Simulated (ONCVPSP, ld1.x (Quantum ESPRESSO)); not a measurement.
**Hardness and transferability of assorted potentials**

Generated with ld1.x 7.5 (TM, RRKJ, ultrasoft, PAW), atompaw 4.2 or ONCVPSP 4.0.1. The cutoff is in Ry: for ld1.x and atompaw files where the sum of valence levels is converged to 10 mRy in a Bessel basis, for ONCV files where the hardest occupied wave has 1 mHa per electron of residual kinetic energy. The error is the largest all-electron minus pseudo excitation energy over each file’s own four to seven test configurations (ionisations up to +4, promotions, holes and added fractions of an electron), all of which were solved. The labels leave out finer settings (local radius, basis sizes, second energies), which also bear on the numbers. Spin-polarised tests are not counted. The rows are a selection from randomly drawn settings: files with unsolved tests, undetermined cutoffs or missed reference levels are left out.

A true bound ghost makes a file unfit for plane-wave use even where its test errors are small: the radial tests pick states by their node count and pass the ghost by.

| element | potential | cutoff (Ry) | largest error (meV) | bound ghosts |
| --- | --- | --- | --- | --- |
| V | ONCV, PBE, scalar-relativistic, rc 1.55/1.05/2.40 (spd), local smoothed, core correction yes, reference 3s2 3p6 3d3 4s2, qcut 7.2/6.7/5.8, projectors 2/2/2 | 143 | +302 | none |
| Cd | TM, PBE, scalar-relativistic, rc 2.60/0.85/1.30 (spd), local d, core correction yes, reference 4p6 4d10 5s2 5p0 | 180 | -38 | s |
| In | ONCV, LDA (Perdew-Zunger), scalar-relativistic, rc 2.25/3.05 (sp), local smoothed, core correction yes, reference 5s2 5p1, qcut 2.6/2.3, projectors 2/2 | 36 | -408 | none |
| Ce | ONCV, PBE, scalar-relativistic, rc 2.15/2.20/3.20 (spd), local smoothed, core correction yes, reference 5s2 5p6 5d1 6s2, qcut 5.3/6.7/4, projectors 2/2/3 | 27 | -140 | none |
| Hf | ONCV, LDA (Perdew-Wang 92), scalar-relativistic, rc 1.65/1.90/3.20 (spd), local smoothed, core correction no, reference 5s2 5p6 5d2 6s1.75 6p0.25, qcut 7.9/6.9/5.3, projectors 2/2/2 | 49 | -1.2 | none |
| At | ONCV, PBE, scalar-relativistic, rc 1.85/1.95 (sp), local s, core correction no, reference 6s1.75 6p5.25, qcut 2.9/5.1, projectors 0/2 | 31 | -27 | none |

Problem. Fill in the row for Ga: ONCV, PBE, fully relativistic, rc 2.00/2.30 (sp), local smoothed, core correction yes, reference 4s2 4p0.5, qcut 3.7/3.1, projectors 2/1.

Solution. cutoff 12 Ry, largest error -126 meV, bound ghosts: none.

Time and hardware: 7 timed runs behind this took 2.6 to 6.6 s of wall time each (median 4.2 s), on one thread (processor not recorded).
